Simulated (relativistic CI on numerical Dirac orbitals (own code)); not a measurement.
# Electric-dipole transitions in Md⁸⁷⁺

These numbers are calculated, not measured: Dirac-Coulomb-Breit CI, orbitals from a KLI potential per configuration, a model potential for QED, unscaled Slater integrals (own radial code, finite nucleus).

Configurations in the expansion (outside the closed core [Ne]): 3s2 3p2, 3s2 3p 3d, 3s 3p3, 3s2 3d2, 3p4, 3s 3p2 3d, 3p2 3d2, 3s 3p 3d2, 3p3 3d, 3s2 3d 4s, 3s2 3d 4p, 3s2 3p 4s, 3s 3p 3d 4s, 3s2 3p 4p, 3p3 4s, 3s 3p 3d 4p. Levels of other configurations are missing.

| λ vac (Å) | Lower | Upper | A (s⁻¹) | gf | Branching (%) |
| --- | --- | --- | --- | --- | --- |
| 5.9404 | 3s2 3p2 3P_0 [1] | 3s2 3p 3d 3D°_1 [7] | 9.95e+13 | 1.58e+00 | 100.0 |
| 5.9507 | 3s2 3p2 3P_1 [2] | 3s2 3p 3d 3P°_1 [24] | 8.65e+13 | 1.38e+00 | 94.1 |
| 5.9528 | 3s2 3p 3d 3P°_2 [10] | 3s2 3d2 3P_2 [76] | 6.61e+13 | 1.75e+00 | 74.1 |
| 5.9560 | 3s 3p2 3d 3D_2 [9] | 3s 3p 3d2 3D°_2 [71] | 8.50e+13 | 2.26e+00 | 82.2 |
| 5.9694 | 3s 3p3 1P°_1 [5] | 3s 3p2 3d 3D_1 [42] | 9.58e+13 | 1.53e+00 | 92.2 |
| 5.9736 | 3s2 3p 3d 3F°_3 [11] | 3s2 3d2 1G_4 [75] | 7.21e+13 | 3.47e+00 | 97.8 |
| 5.9763 | 3s2 3p2 1D_2 [3] | 3s 3p3 1D°_2 [25] | 8.36e+13 | 2.24e+00 | 75.6 |
| 5.9836 | 3s 3p2 3d 3D_3 [12] | 3s 3p 3d2 3F°_4 [96] | 7.43e+13 | 3.59e+00 | 97.8 |
| 5.9888 | 3s 3p3 3P°_2 [4] | 3s 3p2 3d 3D_2 [38] | 5.57e+13 | 1.50e+00 | 73.1 |
| 5.9964 | 3s 3p2 3d 3D_2 [13] | 3s 3p 3d2 3G°_3 [98] | 5.72e+13 | 2.16e+00 | 79.6 |
| 6.0031 | 3s2 3p 3d 3F°_3 [11] | 3s2 3d2 3F_3 [74] | 5.79e+13 | 2.19e+00 | 66.1 |
| 6.0131 | 3s 3p2 3d 3D_3 [12] | 3s 3p 3d2 5D°_3 [95] | 5.53e+13 | 2.10e+00 | 95.8 |
| 6.0425 | 3s2 3p2 1D_2 [3] | 3s2 3p 3d 3F°_3 [22] | 4.22e+13 | 1.62e+00 | 99.9 |
| 6.0481 | 3s 3p3 3P°_2 [4] | 3s 3p2 3d 3D_3 [34] | 3.46e+13 | 1.33e+00 | 72.6 |
| 6.0721 | 3s2 3p 3d 3D°_1 [7] | 3s2 3d2 3F_2 [46] | 1.12e+14 | 3.10e+00 | 74.5 |
| 6.1203 | 3s2 3p2 1D_2 [3] | 3s 3p3 3P°_1 [21] | 5.17e+13 | 8.71e-01 | 80.8 |
| 6.1224 | 3s 3p2 3d 3D_2 [9] | 3p3 3d 3F°_3 [57] | 5.11e+13 | 2.01e+00 | 99.2 |
| 6.1244 | 3s2 3p 3d 3F°_2 [6] | 3s 3p2 3d 3G_3 [36] | 4.23e+13 | 1.67e+00 | 81.8 |
| 6.1357 | 3s2 3p 3d 3F°_3 [22] | 3s 3p2 3d 3F_3 [129] | 6.69e+13 | 2.64e+00 | 56.4 |
| 6.2226 | 3s2 3d2 3F_2 [46] | 3s 3p 3d2 3G°_3 [163] | 1.15e+14 | 4.69e+00 | 69.8 |

Terms are leading LS components. Brackets give the number of a level in order of energy, since labels repeat. The list gives strong lines, with weight on those to low levels, without lines whose two gauges differ by over a factor of 2.5, among the lowest 200 of 552 levels, so that lines to higher ones, which can be the strongest, are missing. Levels whose partners in the same complex of configurations lie outside the list can be far off, and so can their lines. Rates are taken at the computed energies, electric ones in the length gauge.

At this charge energies of transitions that change n are usually good to better than 1 %, and those within a shell (Δn = 0) to a few per cent.

Problem. From the table, what is the radiative lifetime of 3s2 3p 3d 3D°_1?

Solution. The listed rates from this level add up to about 9.95e+13 s⁻¹, 100 % of its decay; with all channels τ = 1.00e-14 s.

LS names give the leading component of a level, which can be under half, so a name can repeat, a term be missing and a line seem to break the LS rules.

The calculation behind this took 0.76 s (wall time) on one thread (processor not recorded).
